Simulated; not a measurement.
The numbers below are computed, except where a source is named.
Rn4.25+, configuration [Hg] 6p(up 1.75, down 0) (fractional occupations, a model configuration). Code: a radial shooting solver on a logarithmic mesh with Libxc functionals. Model: scalar-relativistic Kohn-Sham, PBE, spin-polarised, spherical densities, point nucleus.

Normalised radial functions P(r) = r R(r), r in bohr:

```
   r/bohr * 5p up, o 5d down, + 6p up (the largest magnitude, 1.28, reaches the edge; | marks zero, & curves that meet)
 0.002951                             &
 0.003968                             &*
 0.005335                             &*
 0.007172                             o+*
 0.009643                             o+ *
  0.01296                             o + *
  0.01743                             |o+  *
  0.02343                             |o +   *
  0.03151                             | o+    *
  0.04236                             |  +o *
  0.05695                             |+ *  o
  0.07657                         *  +|       o
   0.1029                    *    +   |       o
   0.1384                    *    +   |    o
   0.1861                           o &
   0.2502                   o         |    +      *
   0.3364                 o           |    +        *
   0.4522                          o +*
    0.608         *           +       |           o
   0.8175  *                   +      |                     o
    1.099         *                   |  +                  o
    1.478                     *       |             &
    1.987                           * |     o          +
    2.671                             * o         +
    3.591                             &    +
    4.828                             &+
    6.491                             &
```

5p up: eigenvalue -174.50 eV, 3 radial nodes at r = 0.0652, 0.187, 0.450 bohr, <r> = 0.869 bohr, 90 % of the charge inside 1.24 bohr. 5d down: eigenvalue -92.312 eV, 2 radial nodes at r = 0.171, 0.479 bohr, <r> = 1.06 bohr, 90 % of the charge inside 1.56 bohr. 6p up: eigenvalue -48.109 eV, 4 radial nodes at r = 0.0650, 0.186, 0.435, 1.03 bohr, <r> = 2.07 bohr, 90 % of the charge inside 2.93 bohr.

The calculation behind this took 0.43 s of wall time on one thread (processor not recorded).
